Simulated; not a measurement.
`C[CH2][GaH][SeH]` + `C[Si](Cl)(Cl)Cl` → `Cl[Si](Cl)(Cl)[SeH]` + `C[CH2][GaH][CH3]`  (redistribution)

Calculated with an electronic-structure code (gas phase, PBE0-D4/def2-TZVP geometries, no zero-point term in ΔE). CBS: MP2 limit from def2 TZ/QZ plus the TZ coupled-cluster correction, frozen cores. Functionals use def2-TZVPP. For Ga, Se outer-core shells are correlated without core-valence functions, which leaves a few kJ/mol of doubt a bond. Scalar relativity is left out up to krypton. One conformer a species, not always the lowest.

| level | ΔE (eV) |
| --- | --- |
| PBE0-D4 | 0.97 |
| HF/def2-TZVPP | 1.11 |
| CCSD/def2-TZVPP | 1.01 |
| MP2/def2-QZVPP | 0.94 |

Problem. What does CCSD(T)/CBS give? (Best estimate.)

Solution. The program gave: +0.95 eV. The listed levels differ from it by 0.02, 0.16, 0.06, -0.01 eV.

Largest T1 diagnostic among the species: 0.011.

From PBE to PBE0 (25 % exact exchange), in def2-TZVPP and without D4, ΔE moves by +0.03 eV. In def2-TZVPP, CCSD(T) changes the Hartree–Fock value by −0.12 eV (the triples alone add −0.01 eV) and MP2 changes it by −0.15 eV.

CCSD(T)/CBS has its own doubt, a few kJ/mol and more with outer-core shells, so smaller differences from it don't rank the levels.

Wall times of runs on species here (6 to 13 atoms): PBE0-D4/def2-TZVPP single point (4 runs), 2.8 to 4.1 s each; CCSD(T)/def2-TZVPP single point (4 runs), 81 s to 4.4 min each. They ran on 4 threads of Arm Neoverse V2 or Intel Xeon at 2.8 GHz (where recorded). Some hosts were shared with other jobs. The program was a development build.
